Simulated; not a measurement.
Question: Predict a relaxed structure of Pr(fmdH)3 (C3H9N6Pr), charge 0, triplet, at PBE-D4/def2-SVP.

Answer: 
Cartesian coordinates in Å:
```
Pr -0.001 -0.007 -0.009
N 1.258 2.085 -0.390
C 0.152 2.828 -0.435
N -1.028 2.223 -0.311
H 2.123 2.620 -0.481
H 0.215 3.939 -0.567
H -1.827 2.859 -0.342
N 1.435 -1.142 1.653
C 0.504 -1.081 2.604
N -0.675 -0.536 2.308
H 2.315 -1.564 1.959
H 0.710 -1.476 3.633
H -1.333 -0.516 3.090
N 0.563 -1.228 -2.065
C -0.658 -1.750 -2.173
N -1.565 -1.440 -1.248
H 1.206 -1.508 -2.809
H -0.917 -2.432 -3.023
H -2.479 -1.874 -1.393
```
The metal has 6 neighbours: N 2.47 Å, N 2.47 Å, N 2.47 Å, N 2.47 Å, N 2.46 Å, N 2.46 Å. This is one stationary point.

In the def2 sets Pr takes a core potential; there is no spin–orbit coupling. With an open 4f shell the SCF may have ended on a state above the lowest. The relaxation made no stability test and no search for a lower SCF solution. No other spin state of charge 0 was run.

Cost: the PBE-D4/def2-SVP relaxation behind this (19 atoms in its input) took 78 s (wall time) on 4 threads of Arm Neoverse V2. Command: `dft run in.yaml --threads 4 --pin off --events-out ev --progress --plain --max-ram 6963MiB`. The host was shared, so the time is rough. The program was a development build.
